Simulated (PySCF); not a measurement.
C$_{3}$H$_{11}$AlO, charge +1, doublet, geometry from GFN2-xTB (such geometries of metal compounds can be far from the true shape) (a state made from the parent by changing its charge; the spin is typed, not shown lowest), atoms displaced at random by about 0.03 Å a coordinate; PySCF with HF/STO-3G, gradient by finite differences.

Here is a job for PySCF.
```python
from pyscf import gto, scf

mol = gto.Mole()
mol.atom = '''
    Al    0.045685   -0.069224   -0.032898
    C     1.276898    1.326557   -0.989466
    H     1.983184    0.788566   -1.601228
    H     1.768364    1.901700   -0.257246
    H     0.623558    1.913385   -1.683406
    C     1.205486   -1.071445    1.278857
    H     1.706277   -0.349839    1.929288
    H     1.908023   -1.697536    0.715624
    H     0.610209   -1.773799    1.874158
    C    -1.287000   -1.115799   -1.182810
    H    -1.899376   -0.474807   -1.736948
    H    -1.964908   -1.711518   -0.554396
    H    -0.774301   -1.772981   -1.857810
    O    -1.078336    0.921367    0.996534
    H    -2.034463    0.913321    0.913205
    H    -0.770568    1.549240    1.652490
'''
mol.basis = 'sto-3g'
mol.charge = 1
mol.spin = 1
mol.verbose = 4
mol.build()

mf = scf.UHF(mol)
mf.conv_tol = 1e-11
mf.kernel()
scan, done = mf.as_scanner(), []
scan.scf_summary = {}
def energy(d):
    c = mol.atom_coords()
    c[11, 1] += d
    e = scan(mol.set_geom_(c, unit='Bohr', inplace=False))
    done.append(scan.converged)
    return e
h = 0.2
fd = (energy(h) - energy(-h)) / (2 * h)
print('dE/dx =', fd)
```

Output, abridged:

```
PySCF version 2.14.0

[INPUT] verbose = 4
[INPUT] num. atoms = 16
[INPUT] num. electrons = 49
[INPUT] charge = 1
[INPUT] spin (= nelec alpha-beta = 2S) = 1
[INPUT] symmetry False subgroup None
[INPUT] Mole.unit = angstrom
[INPUT] Symbol           X                Y                Z      unit          X                Y                Z       unit  Magmom
[...]
nuclear repulsion = 236.802943707481
number of shells = 28
number of NR pGTOs = 120
number of NR cGTOs = 40
basis = sto-3g
ecp = {}

******** <class 'pyscf.scf.uhf.UHF'> ********
method = UHF
initial guess = minao
damping factor = 0
level_shift factor = 0
DIIS = <class 'pyscf.scf.diis.CDIIS'>
diis_start_cycle = 1
diis_space = 8
diis_damp = 0
SCF conv_tol = 1e-11
SCF conv_tol_grad = None
SCF max_cycles = 50
direct_scf = True
direct_scf_tol = 1e-13
number electrons alpha = 25  beta = 24
Set gradient conv threshold to 3.16228e-06
init E= -431.557451851735

cycle= 1 E= -431.261085865823  delta_E= 0.296  |g|= 0.241  |ddm|= 2.99
cycle= 2 E= -431.312106999739  delta_E= -0.051  |g|= 0.0705  |ddm|= 0.426
cycle= 3 E= -431.318169951177  delta_E= -0.00606  |g|= 0.031  |ddm|= 0.132
cycle= 4 E= -431.320083888553  delta_E= -0.00191  |g|= 0.0133  |ddm|= 0.0891
cycle= 5 E= -431.320652148914  delta_E= -0.000568  |g|= 0.00616  |ddm|= 0.0568
cycle= 6 E= -431.32078399202  delta_E= -0.000132  |g|= 0.00386  |ddm|= 0.0241
cycle= 7 E= -431.320885982973  delta_E= -0.000102  |g|= 0.0031  |ddm|= 0.024
cycle= 8 E= -431.32095722077  delta_E= -7.12e-05  |g|= 0.00246  |ddm|= 0.0211
cycle= 9 E= -431.321046294453  delta_E= -8.91e-05  |g|= 0.00171  |ddm|= 0.036
cycle= 10 E= -431.321095928242  delta_E= -4.96e-05  |g|= 0.000841  |ddm|= 0.0364
cycle= 11 E= -431.321105258094  delta_E= -9.33e-06  |g|= 0.000411  |ddm|= 0.0165
cycle= 12 E= -431.321106587089  delta_E= -1.33e-06  |g|= 0.000226  |ddm|= 0.00688
cycle= 13 E= -431.321106771431  delta_E= -1.84e-07  |g|= 0.000101  |ddm|= 0.00138
cycle= 14 E= -431.321106822208  delta_E= -5.08e-08  |g|= 3.18e-05  |ddm|= 0.00143
cycle= 15 E= -431.321106824211  delta_E= -2e-09  |g|= 1.26e-05  |ddm|= 0.000215
cycle= 16 E= -431.321106824768  delta_E= -5.57e-10  |g|= 5.4e-06  |ddm|= 0.000113
cycle= 17 E= -431.321106824791  delta_E= -2.25e-11  |g|= 2.74e-06  |ddm|= 3.19e-05
cycle= 18 E= -431.321106824843  delta_E= -5.22e-11  |g|= 1.25e-06  |ddm|= 2.82e-05
cycle= 19 E= -431.321106824857  delta_E= -1.41e-11  |g|= 6.96e-07  |ddm|= 1.36e-05
cycle= 20 E= -431.321106824863  delta_E= -6.25e-12  |g|= 2.73e-07  |ddm|= 1.3e-05
Extra cycle  E= -431.321106824865  delta_E= -1.93e-12  |g|= 2.16e-07  |ddm|= 6.99e-07
converged SCF energy = -431.321106824865  <S^2> = 0.78092167  2S+1 = 2.0306863
Create scanner for <class 'pyscf.scf.uhf.UHF'>

WARN: Mole.unit (angstrom) is changed to Bohr

New geometry
   1 Al     0.045685000000  -0.069224000000  -0.032898000000 AA    0.086332138001  -0.130814401247  -0.062168210046 Bohr
   2 C      1.276898000000   1.326557000000  -0.989466000000 AA    2.412987509005   2.506829418625  -1.869819749569 Bohr
   3 H      1.983184000000   0.788566000000  -1.601228000000 AA    3.747674614619   1.490173771144  -3.025882382985 Bohr
   4 H      1.768364000000   1.901700000000  -0.257246000000 AA    3.341723648540   3.593692171085  -0.486124486640 Bohr
   5 H      0.623558000000   1.913385000000  -1.683406000000 AA    1.178353842782   3.615773620851  -3.181176296450 Bohr
   6 C      1.205486000000  -1.071445000000   1.278857000000 AA    2.278038386997  -2.024737607535   2.416689482483 Bohr
   7 H      1.706277000000  -0.349839000000   1.929288000000 AA    3.224396222645  -0.661099897692   3.645825935410 Bohr
   8 H      1.908023000000  -1.697536000000   0.715624000000 AA    3.605640909371  -3.207878126590   1.352333368166 Bohr
   9 H      0.610209000000  -1.773799000000   1.874158000000 AA    1.153127888745  -3.351994310027   3.541645334163 Bohr
  10 C     -1.287000000000  -1.115799000000  -1.182810000000 AA   -2.432077522315  -2.108554520064  -2.235186957397 Bohr
  11 H     -1.899376000000  -0.474807000000  -1.736948000000 AA   -3.589300447572  -0.897255192026  -3.282356012611 Bohr
  12 H     -1.964908000000  -1.605682557816  -0.554396000000 AA   -3.713137979967  -3.034300277263  -1.047656604554 Bohr
  13 H     -0.774301000000  -1.772981000000  -1.857810000000 AA   -1.463216827977  -3.350448514057  -3.510752091478 Bohr
  14 O     -1.078336000000   0.921367000000   0.996534000000 AA   -2.037759710259   1.741131290212   1.883176333817 Bohr
  15 H     -2.034463000000   0.913321000000   0.913205000000 AA   -3.844577880561   1.725926553814   1.725707345583 Bohr
  16 H     -0.770568000000   1.549240000000   1.652490000000 AA   -1.456162480354   2.927639301221   3.122753523583 Bohr

******** <class 'pyscf.scf.hf.UHF_Scanner'> ********
method = UHF_Scanner
initial guess = minao
damping factor = 0
level_shift factor = 0
DIIS = <class 'pyscf.scf.diis.CDIIS'>
diis_start_cycle = 1
diis_space = 8
diis_damp = 0
SCF conv_tol = 1e-11
SCF conv_tol_grad = None
SCF max_cycles = 50
direct_scf = True
direct_scf_tol = 1e-13
number electrons alpha = 25  beta = 24
Set gradient conv threshold to 3.16228e-06
init E= -431.340833850015
cycle= 1 E= -431.318529098129  delta_E= 0.0223  |g|= 0.00856  |ddm|= 0.0478
cycle= 2 E= -431.318596685706  delta_E= -6.76e-05  |g|= 0.00257  |ddm|= 0.0153
cycle= 3 E= -431.318602284789  delta_E= -5.6e-06  |g|= 0.000768  |ddm|= 0.00411
cycle= 4 E= -431.318603348427  delta_E= -1.06e-06  |g|= 0.000322  |ddm|= 0.00197
cycle= 5 E= -431.318603876143  delta_E= -5.28e-07  |g|= 0.000276  |ddm|= 0.00144
cycle= 6 E= -431.318604948557  delta_E= -1.07e-06  |g|= 0.000175  |ddm|= 0.00393
cycle= 7 E= -431.31860554721  delta_E= -5.99e-07  |g|= 7.25e-05  |ddm|= 0.00452
cycle= 8 E= -431.318605606014  delta_E= -5.88e-08  |g|= 3e-05  |ddm|= 0.00157
cycle= 9 E= -431.318605610166  delta_E= -4.15e-09  |g|= 1.22e-05  |ddm|= 0.000213
cycle= 10 E= -431.318605610785  delta_E= -6.19e-10  |g|= 6.82e-06  |ddm|= 0.000148
cycle= 11 E= -431.318605610948  delta_E= -1.63e-10  |g|= 3.2e-06  |ddm|= 4.82e-05
cycle= 12 E= -431.318605610982  delta_E= -3.34e-11  |g|= 1e-06  |ddm|= 2.23e-05
cycle= 13 E= -431.318605610983  delta_E= -1.36e-12  |g|= 3.85e-07  |ddm|= 4.79e-06
Extra cycle  E= -431.318605610984  delta_E= -1.02e-12  |g|= 2.47e-07  |ddm|= 6.72e-07
converged SCF energy = -431.318605610984  <S^2> = 0.77934247  2S+1 = 2.0291303

WARN: Mole.unit (angstrom) is changed to Bohr

New geometry
   1 Al     0.045685000000  -0.069224000000  -0.032898000000 AA    0.086332138001  -0.130814401247  -0.062168210046 Bohr
   2 C      1.276898000000   1.326557000000  -0.989466000000 AA    2.412987509005   2.506829418625  -1.869819749569 Bohr
   3 H      1.983184000000   0.788566000000  -1.601228000000 AA    3.747674614619   1.490173771144  -3.025882382985 Bohr
   4 H      1.768364000000   1.901700000000  -0.257246000000 AA    3.341723648540   3.593692171085  -0.486124486640 Bohr
   5 H      0.623558000000   1.913385000000  -1.683406000000 AA    1.178353842782   3.615773620851  -3.181176296450 Bohr
   6 C      1.205486000000  -1.071445000000   1.278857000000 AA    2.278038386997  -2.024737607535   2.416689482483 Bohr
   7 H      1.706277000000  -0.349839000000   1.929288000000 AA    3.224396222645  -0.661099897692   3.645825935410 Bohr
   8 H      1.908023000000  -1.697536000000   0.715624000000 AA    3.605640909371  -3.207878126590   1.352333368166 Bohr
   9 H      0.610209000000  -1.773799000000   1.874158000000 AA    1.153127888745  -3.351994310027   3.541645334163 Bohr
  10 C     -1.287000000000  -1.115799000000  -1.182810000000 AA   -2.432077522315  -2.108554520064  -2.235186957397 Bohr
  11 H     -1.899376000000  -0.474807000000  -1.736948000000 AA   -3.589300447572  -0.897255192026  -3.282356012611 Bohr
  12 H     -1.964908000000  -1.817353442184  -0.554396000000 AA   -3.713137979967  -3.434300277263  -1.047656604554 Bohr
  13 H     -0.774301000000  -1.772981000000  -1.857810000000 AA   -1.463216827977  -3.350448514057  -3.510752091478 Bohr
  14 O     -1.078336000000   0.921367000000   0.996534000000 AA   -2.037759710259   1.741131290212   1.883176333817 Bohr
  15 H     -2.034463000000   0.913321000000   0.913205000000 AA   -3.844577880561   1.725926553814   1.725707345583 Bohr
  16 H     -0.770568000000   1.549240000000   1.652490000000 AA   -1.456162480354   2.927639301221   3.122753523583 Bohr

******** <class 'pyscf.scf.hf.UHF_Scanner'> ********
method = UHF_Scanner
initial guess = minao
damping factor = 0
level_shift factor = 0
DIIS = <class 'pyscf.scf.diis.CDIIS'>
diis_start_cycle = 1
diis_space = 8
diis_damp = 0
SCF conv_tol = 1e-11
SCF conv_tol_grad = None
SCF max_cycles = 50
direct_scf = True
direct_scf_tol = 1e-13
number electrons alpha = 25  beta = 24
Set gradient conv threshold to 3.16228e-06
init E= -431.27579977875
cycle= 1 E= -431.316099314142  delta_E= -0.0403  |g|= 0.0177  |ddm|= 0.0922
cycle= 2 E= -431.316388127242  delta_E= -0.000289  |g|= 0.00552  |ddm|= 0.0322
cycle= 3 E= -431.316414398131  delta_E= -2.63e-05  |g|= 0.00169  |ddm|= 0.00859
cycle= 4 E= -431.316419321614  delta_E= -4.92e-06  |g|= 0.000596  |ddm|= 0.00438
cycle= 5 E= -431.316421064302  delta_E= -1.74e-06  |g|= 0.000507  |ddm|= 0.0026
cycle= 6 E= -431.31642377603  delta_E= -2.71e-06  |g|= 0.000361  |ddm|= 0.00513
cycle= 7 E= -431.31642629079  delta_E= -2.51e-06  |g|= 0.000185  |ddm|= 0.0081
cycle= 8 E= -431.316426814615  delta_E= -5.24e-07  |g|= 7.52e-05  |ddm|= 0.00446
cycle= 9 E= -431.316426856356  delta_E= -4.17e-08  |g|= 2.86e-05  |ddm|= 0.00095
cycle= 10 E= -431.316426861822  delta_E= -5.47e-09  |g|= 1.19e-05  |ddm|= 0.000459
cycle= 11 E= -431.316426862234  delta_E= -4.12e-10  |g|= 5.08e-06  |ddm|= 6.19e-05
cycle= 12 E= -431.316426862314  delta_E= -8.01e-11  |g|= 1.95e-06  |ddm|= 2.7e-05
cycle= 13 E= -431.316426862325  delta_E= -1.08e-11  |g|= 9.18e-07  |ddm|= 9.4e-06
cycle= 14 E= -431.316426862326  delta_E= -1.71e-12  |g|= 3.3e-07  |ddm|= 4.87e-06
Extra cycle  E= -431.316426862328  delta_E= -1.48e-12  |g|= 2.23e-07  |ddm|= 6.76e-07
converged SCF energy = -431.316426862328  <S^2> = 0.78233845  2S+1 = 2.0320812
dE/dx = -0.005446871640515383
```
